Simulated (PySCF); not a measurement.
Input for PySCF (H2Se with one Se–H bond stretched to 1.8 times its length):
```python
from pyscf import gto, scf, mcscf
import numpy

mol = gto.Mole()
mol.atom = '''
    Se   -0.00123714    0.05577584    0.00058697
    H    -1.81182389   -1.79246558   -0.01317826
    H     1.04918136   -0.92535370   -0.01289676
'''
mol.basis = '6-31g'
mol.verbose = 4
mol.build()

mf = scf.RHF(mol)
mf.kernel()
mc = mcscf.CASCI(mf, 4, 2)
mc.fix_spin_(ss=0.0)
mc.kernel()
occ = numpy.linalg.eigvalsh(mc.fcisolver.make_rdm1(mc.ci, mc.ncas, mc.nelecas))[::-1]
ss = mc.fcisolver.spin_square(mc.ci, mc.ncas, mc.nelecas)[0]
print('natural occupations', occ.round(4), ' <S^2>', round(ss, 4))
```

Problem. Estimate the SCF-reference HOMO energy that PySCF with CASCI(2,4)/6-31G returns for this input.

Solution. -10.06 eV

Problem. Predict the SCF-reference Mulliken (on the basis functions themselves) charges in atom order from CASCI(2,4)/6-31G.

Solution. Se1 -0.02, H2 0.05, H3 -0.03

Problem. Estimate the SCF-reference HOMO-LUMO gap that CASCI(2,4)/6-31G returns for this input.

Solution. 8.71 eV

Problem. Give the natural occupations of the active orbitals at the level CASCI(2,4)/6-31G.

Solution. 1.99, 0.00, 0.00, 0.00. The active orbitals are picked by energy order from the RHF orbitals, and the active pair is a selenium lone pair, not the pair of the stretched bond. So these occupations don't show that bond's static correlation.
